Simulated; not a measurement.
Relaxing a trial structure of C4H6Mg

The starting geometry of this gas-phase singlet was optimised with GFN2-xTB.

```yaml
atoms:
  - { symbol: C, position_ang: [-1.4677, 1.7702, -1.5776] }
  - { symbol: C, position_ang: [-0.3420, 0.9922, -1.4512] }
  - { symbol: C, position_ang: [-0.3808, -0.3162, -1.9631] }
  - { symbol: C, position_ang: [0.3658, -0.5949, -3.0826] }
  - { symbol: Mg, position_ang: [-1.0424, 1.2354, -3.9475] }
  - { symbol: H, position_ang: [-2.4386, 1.2792, -1.5409] }
  - { symbol: H, position_ang: [-1.4659, 2.7961, -1.2275] }
  - { symbol: H, position_ang: [0.6294, 1.4871, -1.4017] }
  - { symbol: H, position_ang: [-1.2809, -0.9049, -1.7779] }
  - { symbol: H, position_ang: [1.3069, -0.0633, -3.2177] }
  - { symbol: H, position_ang: [0.3354, -1.5833, -3.5284] }
```

**Question.** Predict what becomes of its bonds when it is optimised with B3LYP-D3(BJ)/def2-SVP.

**Answer.** It falls apart into C4H6 + Mg. Contacts that open: C1–Mg5 (2.47 → 3.97 Å), C4–Mg5 (2.47 → 3.97 Å).

The energy falls by 0.87 eV over 13 steps:

| step | E − E(last) (eV) |
| --- | --- |
| 1 | 0.869 |
| 2 | 0.708 |
| 4 | 0.365 |
| 5 | 0.210 |
| 6 | 0.126 |
| 8 | 0.016 |
| 9 | 0.002 |
| 10 | 0.000 |
| 12 | 0.000 |
| 13 | 0.000 |

Final geometry (Å):

```xyz
11

C    -1.4824    1.7311   -1.1362
C    -0.4196    1.1098   -1.6746
C    -0.4457   -0.2454   -2.2094
C     0.6009   -0.8454   -2.8010
Mg   -1.3958    1.6985   -5.1039
H    -2.4532    1.2315   -1.0595
H    -1.4172    2.7541   -0.7589
H     0.5370    1.6417   -1.7420
H    -1.3974   -0.7839   -2.1258
H     1.5630   -0.3343   -2.9066
H     0.5296   -1.8604   -3.1984
```

The end wasn't checked by frequencies. Run with an electronic-structure code, 38 s on 2 threads of Intel(R) Xeon(R) Processor @ 2.70GHz (shared host).
